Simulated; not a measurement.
Coulomb parameter of the 5f shell of the thorium ion Th2+ in the model configuration [Rn] 5f0.5 6d1.5, as a second difference U = [E(n + 0.5) + E(n - 0.5) - 2 E(n)] / (0.5)^2 with all orbitals relaxed. "Bare": the charge of the atom changes with n. "Screened": the 6d shell takes up the change at fixed total charge, which measures U(5f,5f) + U(6d,6d) - 2 U(5f,6d). Method: scalar-relativistic Kohn-Sham, r2SCAN, spin-unpolarised, spherical densities, finite nucleus; meta-GGA in the generalised Kohn-Sham scheme; Fermi nuclear charge, rms radius 5.7848 fm; computed with a radial shooting solver on a logarithmic mesh with Libxc functionals.

case              configuration  E - E(n) (eV)
start          [Rn] 5f0.5 6d1.5          0.000
bare +0.5        [Rn] 5f1 6d1.5         -5.923
bare -0.5            [Rn] 6d1.5          8.788
screened +0.5      [Rn] 5f1 6d1         -0.123
screened -0.5          [Rn] 6d2          0.547

U(bare) = 11.459 eV, U(screened by 6d) = 1.699 eV, against the Slater integral F0(5f,5f) = 15.578 eV with frozen orbitals.

Time and hardware: 5 timed runs behind this needed 0.19 to 0.23 s of wall time each (median 0.21 s), on one thread (processor not recorded).
